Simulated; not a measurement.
All-electron atom: Rn in [Xe] 4f14 5d10 6s1 6p6 7s1 (not the ground configuration). All-electron calculation, scalar-relativistic Kohn-Sham, r2SCAN, spin-polarised, spherical densities, finite nucleus; open shells are filled with parallel spins first (spin-orbit coupling, left out, can overturn this in heavy ions); meta-GGA in the generalised Kohn-Sham scheme; Fermi nuclear charge, rms radius 5.6915 fm. Program: a radial shooting solver on a logarithmic mesh with Libxc functionals.

X-ray form factor f0, the Fourier transform of the density (f0(0) = 86):

| sin(theta)/lambda (1/angstrom) | f0 (electrons) |
|---|---|
| 0.05 | 84.315 |
| 0.1 | 80.663 |
| 0.15 | 76.458 |
| 0.2 | 72.181 |
| 0.25 | 68.115 |
| 0.3 | 64.363 |
| 0.4 | 57.660 |
| 0.5 | 51.765 |
| 0.6 | 46.621 |
| 0.8 | 38.464 |
| 1 | 32.334 |
| 1.25 | 26.281 |
| 1.5 | 21.625 |
| 2 | 16.049 |

Timing: the calculation behind this took 0.45 s on one thread (processor not recorded).
